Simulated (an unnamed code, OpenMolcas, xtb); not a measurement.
How methods differ on C3H3BN2 (SMILES CB(C#N)C#N)

The species is C3H3BN2 (9 atoms), meant as a singlet with charge 0. SMILES: `CB(C#N)C#N`. Geometry: relaxed at PBE0-D4/def2-TZVP.

Quantity: the HOMO–LUMO gap, in eV. The values are calculated.

```
             level                    kind     program  value (eV)   CPU time
           GFN2-xTB          semi-empirical         xtb        2.40          -
           GFN1-xTB          semi-empirical         xtb        3.42          -
        HF/def2-SVP            Hartree–Fock  OpenMolcas       13.49          -
     SVWN5/def2-SVP                     LDA  OpenMolcas        4.04          -
   revPBE/def2-SVP                     GGA     unnamed        4.17        3 s
    r2SCAN/def2-SVP                meta-GGA  OpenMolcas        4.67          -
    BHLYP/def2-SVP           global hybrid     unnamed        8.83      4.6 s
CAM-B3LYP/def2-SVP  range-separated hybrid     unnamed        9.05      4.4 s
   B2PLYP/def2-SVP           double hybrid     unnamed        9.11      5.5 s
```

The values span 2.40 to 13.49 eV. Orbital gaps aren't excitation energies, and those of double hybrids come from the SCF part alone; they tend to grow with the share of exact exchange. Times are those of the runs behind each value, whatever else they computed, on shared processors: orders of magnitude only.

Wall time of the runs with 9 atoms in the input: unnamed code (4 runs), 3 to 5.7 s each on one thread of AMD EPYC 9R45 (Zen 5). Each time covers all that its run computed. The hosts were shared, and the unnamed code was a development build.
